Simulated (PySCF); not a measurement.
Input for PySCF:
```python
from pyscf import gto, scf

mol = gto.Mole()
mol.atom = '''
    B     0.22957163   -0.29821455    0.21153081
    C     1.61918442   -0.79650464   -0.34017557
    H     1.81096487   -1.84323171   -0.11103093
    H     2.41071647   -0.22954066    0.15328198
    H     1.75461904   -0.65246211   -1.41089001
    C    -0.30452865   -0.81964118    1.60068439
    H    -0.91198446   -1.71133455    1.43497408
    H    -0.94671632   -0.10290097    2.11108434
    H     0.48957583   -1.11381762    2.28443149
    P    -0.73057203    1.04788340   -0.70915548
    H    -2.01457503    0.60063626   -0.45927678
    H    -0.66981288    0.52234797   -1.98594911
'''
mol.basis = 'sto-3g'
mol.verbose = 4
mol.max_memory = 1800
mol.build()

mf = scf.RHF(mol)
mf = mf.density_fit(auxbasis='def2-universal-jkfit')
mf.kernel()
```

**Question.** Predict the dipole moment from DF-HF/STO-3G (PySCF).

**Answer.** 0.69 D

**Question.** Estimate the HOMO energy that DF-HF/STO-3G returns for this input.

**Answer.** -7.30 eV

**Question.** Predict the Mulliken (on the basis functions themselves) charges in atom order from DF-HF/STO-3G.

**Answer.** B1 0.22, C2 -0.30, H3 0.06, H4 0.06, H5 0.05, C6 -0.30, H7 0.06, H8 0.05, H9 0.05, P10 0.27, H11 -0.11, H12 -0.11

**Question.** What is the computed number of basis functions (DF-HF/STO-3G)?

**Answer.** 32

**Question.** What is the computed total energy (DF-HF/STO-3G)?

**Answer.** -440.777379 Ha

**Question.** Predict the nuclear repulsion energy from DF-HF/STO-3G.

**Answer.** 146.4956 Eh
